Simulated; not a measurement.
Results of a calculation; reference values are marked as such.
All-electron atom: Th XLVIII in [Kr] 4d7. Level of theory: Dirac Kohn-Sham, PBE, spin-unpolarised, spherical densities, finite nucleus; open shells are shared between the two j in proportion to 2j + 1; Fermi nuclear charge, rms radius 5.7848 fm (a radial shooting solver on a logarithmic mesh with Libxc functionals).

Normalised radial functions P(r) = r R(r) (large component), r in bohr:

```
   r/bohr * 4p1/2, o 4p3/2 (the largest magnitude, 2.11, reaches the edge; | marks zero, & curves that meet)
0.0007966                             o*
 0.001013                             o*
 0.001287                             o*
 0.001637                             o*
 0.002081                             o*
 0.002645                             o *
 0.003362                             |o*
  0.00424                             |o *
  0.00539                             | o *
 0.006853                             | o  *
 0.008711                             |  o  *
  0.01107                             |    o *
  0.01408                             |      o *
   0.0179                             |       o  *
  0.02275                             |         o *
  0.02892                             |           &
  0.03677                             |         *o
  0.04674                             |    *   o
  0.05942                          *  |  o
  0.07554                  *    o     |
  0.09603             *  o            |
   0.1221             o*              |
   0.1552                  o     *    |
   0.1957                             |  o       *
   0.2488                             |                  o    *
   0.3163                             |                         o*
   0.4021                             |                   * o
   0.5111                             |        *  o
   0.6498                             |  *o
    0.826                             *o
     1.05                             &
```

4p1/2: eigenvalue -3097.5 eV, 2 radial nodes at r = 0.0551, 0.168 bohr, <r> = 0.304 bohr, 90 % of the charge inside 0.437 bohr. 4p3/2: eigenvalue -2844.5 eV, 2 radial nodes at r = 0.0647, 0.187 bohr, <r> = 0.331 bohr, 90 % of the charge inside 0.473 bohr.

Timing: the run behind this took 0.09 s of wall time on one thread (processor not recorded).
